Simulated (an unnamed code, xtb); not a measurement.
One start relaxed at several levels (xtb for GFN2-xTB, else the unnamed code in def2-TZVP; correlated levels with the program's default frozen cores; the unnamed code runs restricted): GeHCl3, start shape: square planar, trans Cl/Cl, Cl/H.

```xyz
5

Ge     0.1367    -0.0248    -0.0377
Cl     0.0179     1.6314    -1.5580
Cl    -2.0011     0.3631     0.5519
Cl     0.2556    -1.6810     1.4825
H      1.5908    -0.2886    -0.4388
```
Charge 0, spin multiplicity 1.

MP2 started from a stationary point reached with PBE0/def2-TZVP. The start has about C2v symmetry, which a relaxation tends to keep; saddle points are then followed down their imaginary modes, and whether a run stops on one can hang on numerical noise. Bonds are judged by distance (1.2 times the sum of covalent radii, 1.32 for bridging hydrogen, 1.5 where pieces are held stiffly; atoms across a flat four-ring of two O, N, S or halogen bridges, and doubly bridged s-block atoms, are not joined).

```tsv
level	first stationary point	lowering from it (kcal/mol)	final structure	point group	Cl–Ge bonds (Å)	Ge–H bonds (Å)	lowest mode (cm⁻¹)	rough cost (core-s, shared machine)
GFN2-xTB	first-order saddle, 290i cm⁻¹	38.9	same bonds, tetrahedral	C3v	2.111	1.523	124	-
PBE	first-order saddle, 311i cm⁻¹	47.3	same bonds, tetrahedral	C3v	2.149	1.538	135	100
PBE0	first-order saddle, 333i cm⁻¹	52.6	same bonds, tetrahedral	C3v	2.127	1.525	142	200
MP2	first-order saddle, 352i cm⁻¹	57.0	same bonds, tetrahedral	C3v	[?]	[?]	[?]	400 (from a pre-relaxed start)
```

Q: Estimate the withheld MP2 entries.

A: 
- MP2, Cl–Ge bonds (Å): 2.121
- MP2, Ge–H bonds (Å): 1.516
- MP2, lowest mode (cm⁻¹): 147
